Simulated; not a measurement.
Species: BH₂I, charge 0, singlet. BH2I (SMILES BI).
B3LYP-D3(BJ)/def2-TZVP minimum from the program:
```
B
H 1 1.1826
H 1 1.1826 2 124.67
I 1 2.1139 2 117.67 3 -180.00
```
Charge 0, spin multiplicity 1.

Wanted: atomisation energy (electronic, to ground-state atoms), in kcal/mol. Radicals and triplets start from unrestricted determinants; spin-orbit coupling is neglected. Cores are frozen in correlated methods (noble-gas shells, and filled d and f shells in the p block). Past Kr the def2 sets carry scalar-relativistic core potentials. CBS(X,Y): correlation extrapolated as X^-3, Hartree-Fock from the larger set. A bracket is a step between two methods taken in the basis named. For partners of very few electrons the exact lower level stands in for a higher one. Spin-orbit terms, left out, reach several kcal/mol for Br and I, and more for heavier atoms.

CCSD(T)/CBS(def2-TZVPP,def2-QZVPP) + [CCSDT(Q) - CCSD(T)]/def2-TZVPP + [CCSDTQ - CCSDT(Q)]/def2-SVP gives 264.7 kcal/mol.

Question: What does PBE/def2-TZVPD give here, and how do the other levels compare?

Answer: PBE gives 268.9 kcal/mol, 4.2 kcal/mol above it. Differences of the others: B3LYP/def2-TZVPD 0.8; PBE0/def2-TZVPD 2.1; wB97M-V/def2-TZVPD 0.9; B2PLYP/def2-TZVPD -1.0; CCSD(T)/CBS(def2-TZVPP,def2-QZVPP) -0.2 kcal/mol.
